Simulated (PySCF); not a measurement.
## C8H20O2Si: core ionisation energies

Compound: SiMe2(OiPr)2, C8H20O2Si.
Geometry (PBE0-D3(BJ)/def2-SVP, Å), atoms numbered from 1 in this order:
```xyz
31
C8H20O2Si angstrom
Si     1.0833   -0.5028    0.3826
C      1.5576   -0.6829    2.1768
H      1.7234   -1.7448    2.4169
H      0.7592   -0.3153    2.8395
H      2.4821   -0.1303    2.4041
C      2.4567   -1.0368   -0.7566
H      2.6572   -2.1133   -0.6437
H      3.3820   -0.4885   -0.5204
H      2.2071   -0.8408   -1.8093
O      0.7470    1.0786   -0.0393
C     -0.2122    1.8883    0.6158
C     -1.0296    2.6098   -0.4398
C      0.4912    2.8498    1.5584
H     -0.8974    1.2495    1.2100
H     -0.3685    3.2285   -1.0661
H     -1.7875    3.2614    0.0208
H     -1.5421    1.8895   -1.0942
H      1.0585    2.3016    2.3250
H      1.1983    3.4765    0.9933
H     -0.2299    3.5070    2.0679
O     -0.2933   -1.4304    0.2257
C     -1.3298   -1.3632   -0.7296
C     -2.2202   -2.5729   -0.5210
C     -0.8003   -1.2736   -2.1521
H     -1.9299   -0.4526   -0.5311
H     -1.6562   -3.4969   -0.7229
H     -3.0945   -2.5419   -1.1884
H     -2.5725   -2.6098    0.5198
H     -0.2176   -0.3512   -2.2967
H     -0.1542   -2.1372   -2.3765
H     -1.6295   -1.2664   -2.8756
```

Method: delta-SCF UKS SCAN, pcX-2 on the ionised atom, pcseg-1 elsewhere, spin-free X2C (PySCF). Each binding energy is the total energy of the core-ionised species, with the hole localised on one atom, minus that of the ground state; both are solved self-consistently, so orbital relaxation is included.

Give the core binding energies atom by atom.

| atom(s) | environment | level | binding energy (eV) | 2p1/2 (eV) | above the level's lowest (eV) | count |
| --- | --- | --- | --- | --- | --- | --- |
| Si1 | silicon bonded to 2 C and 2 O | Si 1s | 1846.79 | – | 0.00 | 1 |
| O10/O21 | oxygen bonded to C and Si | O 1s | 537.20 | – | 0.00 | 2 |
| C11/C22 | carbon bonded to 2 C, O and H | C 1s | 291.94 | – | +2.10 | 2 |
| C12/C13/C23/C24 | carbon bonded to C and 3 H | C 1s | 290.39 | – | +0.55 | 4 |
| C2/C6 | carbon bonded to Si and 3 H | C 1s | 289.84 | – | 0.00 | 2 |
| Si1 | silicon bonded to 2 C and 2 O | Si 2p3/2 | 106.73 | 107.36 | 0.00 | 1 |

The listed C 1s values span 2.10 eV, from C2/C6 (bonded to 3 H and Si) to C11/C22 (bonded to O, 2 C and H). The widest gap between neighbouring values is 1.55 eV, between 290.39 and 291.94 eV.

Express the binding energy of Si 2p3/2 of Si1 in atomic units and per mole.

106.73 eV = 3.9223 Eh = 10298 kJ/mol.

Which photon wavelength matches the Si 2p3/2 of Si1 threshold?

λ = hc/E = 12398.42 eV Å / 106.73 eV = 116.166 Å.

Topologically equivalent atoms share the value of their first member; where this conformer doesn't relate them by symmetry, their own values could differ. For 2p shells one spin-free hole was relaxed; a mean-field spin–orbit operator and the ground-state splitting of the three 2p orbitals were then diagonalised within the shell. The shell's mean is (2 × 2p3/2 + 2p1/2)/3, and the degeneracies 2j + 1 give areas of 2:1. 2p1/2 minus 2p3/2 (ligand field included): Si 0.63 eV. Geometry: PBE0-D3(BJ)/def2-SVP, one conformer, isolated molecule.

The run took 1.8 min wall, 4.8 min CPU on AMD EPYC 7R43, 2 threads, on a shared host, and the process peaked at 1.8 GiB of memory.
